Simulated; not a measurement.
Question: Cm III, 94 electrons, occupied as [Rn] 5f8 (the NIST ground configuration). All-electron calculation, Dirac Kohn-Sham, BLYP, spin-unpolarised, spherical densities, finite nucleus; open shells are shared between the two j in proportion to 2j + 1; Fermi nuclear charge, rms radius 5.8153 fm. Program: a radial shooting solver on a logarithmic mesh with Libxc functionals. Some entries of the table are withheld. Estimate them.

orbital     occ.  eigenvalue (eV)  <r^2> (bohr^2)  <1/r> (bohr^-1)
1s1/2          2        -128381.2       0.0002319            132.4
2s1/2          2        -24383.69        0.003390            33.81
2p1/2          2        -23579.16        0.002309            33.83
2p3/2          4        -18838.95        0.003468            23.95
3s1/2          2        -6248.056         0.02196            12.25
3p1/2          2        -5874.151         0.01961            12.17
3p3/2          4        -4769.798         0.02568            9.547
3d3/2          4        -4174.635         0.01916            9.451
3d5/2          6        -3956.083         0.02076            8.947
4s1/2          2        -1639.882          0.1009            5.256
4p1/2          2        -1467.744             (1)            5.150
4p3/2          4        -1173.653             (2)            4.251
4d3/2          4        -899.2079          0.1245            4.075
4d5/2          6        -845.9165          0.1327            3.898
4f5/2          6        -484.4855             (3)            3.647
4f7/2          8        -470.0982             (4)            3.580
5s1/2          2        -380.1940          0.4219            2.364
5p1/2          2              (5)          0.4534            2.254
5p3/2          4              (6)          0.5746            1.913
5d3/2          4        -135.8298          0.7113            1.692
5d5/2          6        -124.9264          0.7627            1.623
6s1/2          2         -65.9199           2.069           0.9852
6p1/2          2         -45.7290           2.602           0.8707
6p3/2          4         -34.3196           3.571           0.7239
5f5/2    3.42857         -17.2898           1.962            1.076
5f7/2    4.57143         -15.9740           2.124            1.041

Answer: 
(1) 4p1/2 <r^2> (bohr^2): 0.09999
(2) 4p3/2 <r^2> (bohr^2): 0.1265
(3) 4f5/2 <r^2> (bohr^2): 0.1232
(4) 4f7/2 <r^2> (bohr^2): 0.1272
(5) 5p1/2 eigenvalue (eV): -310.9154
(6) 5p3/2 eigenvalue (eV): -237.6689

The run behind this took 0.21 s (wall time) on one thread (processor not recorded).
